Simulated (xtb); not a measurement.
Harmonic IR lines of one isomer of C2H10Si2, unscaled. Method: GFN2-xTB run with xtb.

```
wavenumber (cm⁻¹)  relative intensity
-----------------  ------------------
375                                11
435                               7.1
643                                46
709                                27
744                                75
788                                71
819                                28
826                                36
977                               3.1
2171                               50
2183                               22
2218                              100
2223                               63
2238                               47
2960                              8.1
2977                              4.4
3007                               11
3016                              9.3
3027                              4.6
```

### Question
Say which structure gives these lines.
(A) `CC[SiH2][SiH3]`
(B) `CC([SiH3])[SiH3]`
(C) `C[SiH2]C[SiH3]`
(D) `C[SiH2][SiH2]C`

### Answer
A, `CC[SiH2][SiH3]`
